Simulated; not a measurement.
Consider the redistribution: `O=C=N[Si](F)(F)F` + `[Cl][GaH][Cl]` → `F[SiH](F)F` + `O=C=[N][Ga]([Cl])[Cl]`.

Calculated with an electronic-structure code (gas phase, PBE0-D4/def2-TZVP geometries, no zero-point term in ΔE). CCSD(T)/CBS is the MP2 limit (def2-TZVPP, def2-QZVPP) plus CCSD(T) − MP2 in def2-TZVPP, frozen cores. DFT in def2-TZVPP. B3LYP here is the variant with VWN-RPA as its local correlation; programs differ in this. For Ga outer-core shells are correlated without core-valence functions, which leaves a few kJ/mol of doubt a bond. Scalar relativity is left out up to krypton. One conformer a species, not always the lowest.

```csv
level,ΔE (kJ/mol)
PBE-D4,32.2
r2SCAN-D4,36.4
PBE0-D4,34.1
B3LYP-D4,34.1
revPBE,29.5
BHLYP,36.1
HF/def2-SVP,30.4
CCSD/CBS(def2),29.3
```

(1) What does CCSD(T)/CBS give? (An estimate is asked.)

Largest T1 diagnostic among the species: 0.014.

Results:

(1) The calculation gave: +26.8 kJ/mol. The listed levels differ from it by 5.4, 9.6, 7.3, 7.3, 2.7, 9.3, 3.6, 2.5 kJ/mol.

At CCSD(T), def2-SVP lies −12.0 kJ/mol from the extrapolated value and def2-TZVPP −4.4 kJ/mol. Leaving LDA and LC-ωPBE aside and taking each functional with its dispersion term where it has one, the values, not all of them listed here, spread over 18.5 kJ/mol, from B2PLYP to B97M-V. LDA lies +10.8 kJ/mol from PBE without D4. In def2-TZVPP, CCSD(T) changes the Hartree–Fock value by −9.6 kJ/mol (the triples alone add −2.5 kJ/mol) and MP2 changes it by −12.5 kJ/mol.

CCSD(T)/CBS has its own doubt, a few kJ/mol and more with outer-core shells, so smaller differences from it don't rank the levels.

Wall times of runs on species here (4 to 7 atoms): PBE-D4/def2-TZVPP single point (4 runs), 1.4 to 2.7 s each; r2SCAN-D4/def2-TZVPP single point (4 runs), 3.1 to 7 s each; MP2/def2-QZVPP single point (4 runs), 6.5 to 16 s each; PBE0-D4/def2-TZVP vibrational analysis (4 runs), 37 s to 1.9 min each. They ran on 2 to 4 threads of Arm Neoverse V2 (where recorded). Some hosts were shared with other jobs. The program was a development build.
